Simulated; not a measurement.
Ideal-gas functions of C₂H₂ClF₂NSi (`FC(F)[SiH]1N=C1Cl`) at 800 K and 1 bar, from a frequency run at PBE0-D4/def2-TZVP.

Molar mass 141.58 g/mol, point group C1 (symmetry number 1), electronic degeneracy 1, moments of inertia 135.453, 571.11, 617.768 u Å². Harmonic wavenumbers (cm⁻¹, unscaled): 31, 75, 137, 281, 296, 311, 433, 495, 545, 579, 658, 749, 817, 1087, 1097, 1138, 1332, 1358, 1620, 2279, 3042.

Use S(trans) = R[1.5 ln M + 2.5 ln T − 1.1517]; rotational temperatures θ = 24.2544 K / I; S(rot) = R[ln(√π/σ · √(T³/θAθBθC)) + 1.5]; for each mode x = 1.438777 ν̃/T, S = R[x/(eˣ − 1) − ln(1 − e⁻ˣ)] and H = RT x/(eˣ − 1); 1 cm⁻¹ = 0.0119627 kJ/mol; R = 8.31446 J/(mol·K).

**Question.** By hand: the entropy, in J/(mol·K).

**Answer.** Translation 191.1. Rotation: θ = 0.1791, 0.0425, 0.0393 K, giving 134.3. Vibration, mode by mode: 32.32, 24.98, 19.98, 14.08, 13.65, 13.25, 10.60, 9.55, 8.81, 8.34, 7.38, 6.44, 5.82, 3.95, 3.89, 3.67, 2.79, 2.69, 1.85, 0.71, 0.23, in all 195.0. Electronic 0.0. Sum 520.4 J/(mol·K).

**Question.** By hand: H − E and G − E in kJ/mol, counted from the electronic energy.

**Answer.** Zero-point energy ½ × 18360 × 0.0119627 = 109.8; thermal vibration 70.6; translation, rotation and pV give 4 RT = 26.6. H − E = 207.0 kJ/mol, and G − E = 207.0 − 800 × 520.4/1000 = -209.3 kJ/mol.

Vibration gives 37 % of the entropy, 77.3 J/(mol·K) of it from the modes under 150 cm⁻¹: soft modes count most, and the harmonic formula is weakest for them. The sum counts one conformer and one mirror image; others add a mixing term.

Wall times of runs on this molecule (9 atoms): PBE0-D4/def2-TZVP relaxation, 66 s; PBE0-D4/def2-TZVP vibrational analysis, 3.6 min. They ran on 4 threads of Arm Neoverse V1. The hosts were shared, so the times are rough. The program was a development build.
